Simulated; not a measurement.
Values are calculated unless marked as measured or tabulated.
Isoelectronic series with 41 electrons, each ion in its NIST ground configuration. Level of theory: scalar-relativistic Kohn-Sham, r2SCAN, spin-polarised, spherical densities, finite nucleus; open shells are filled with parallel spins first (spin-orbit coupling, left out, can overturn this in heavy ions); meta-GGA in the generalised Kohn-Sham scheme; Fermi nuclear charge, rms radius of each element as measured or else 0.836 A^(1/3) + 0.57 fm (a radial shooting solver on a logarithmic mesh with Libxc functionals). Total energies (hartree) and orbital eigenvalues (eV):

\begin{tabular}{lrrrrrr}
ion & configuration & E (hartree) & 4d up & 4p down & 4p up & 4s down \\ \hline
Nb & [Kr] 4d4 5s1 & -3820.26901 & -3.8508 & -33.3503 & -36.1717 & -58.1536 \\
Pd5+ & [Kr] 4d5 & -5040.19472 & -76.6320 & -123.8454 & -130.2684 & -160.2674 \\
Sb10+ & [Kr] 4d5 & -6450.66345 & -204.8323 & -272.1765 & -280.9140 & -322.8407 \\
Ba15+ & [Kr] 4d5 & -8055.8736 & -379.4293 & -468.0316 & -478.8189 & -535.5741 \\
Pm20+ & [Kr] 4d5 & -9861.6139 & -598.8061 & -710.2658 & -722.9908 & -798.0176 \\
Dy25+ & [Kr] 4d5 & -11874.8759 & -862.3970 & -998.8380 & -1013.447 & -1111.109 \\
Lu30+ & [Kr] 4d5 & -14104.1116 & -1170.030 & -1334.144 & -1350.611 & -1476.513 \\
Os35+ & [Kr] 4d5 & -16559.3602 & -1521.733 & -1716.833 & -1735.151 & -1896.483 \\
Tl40+ & [Kr] 4d5 & -19252.4593 & -1917.653 & -2147.738 & -2167.910 & -2373.861 \\
Rn45+ & [Kr] 4d5 & -22197.2952 & -2358.020 & -2627.850 & -2649.888 & -2912.144 \\
Pa50+ & [Kr] 4d5 & -25411.8265 & -2843.126 & -3158.300 & -3182.223 & -3515.812 \\
Cm55+ & [Kr] 4d5 & -28916.1249 & -3373.319 & -3740.373 & -3766.205 & -4190.197 \\
Md60+ & [Kr] 4d5 & -32736.5324 & -3948.985 & -4375.493 & -4403.264 & -4942.184 \\
Sg65+ & [Kr] 4d5 & -36905.1533 & -4570.552 & -5065.242 & -5094.987 & -5780.355 \\
\end{tabular}

Cost: 14 timed runs behind this took 0.2 to 0.26 s of wall time each (median 0.21 s), on one thread (processor not recorded).
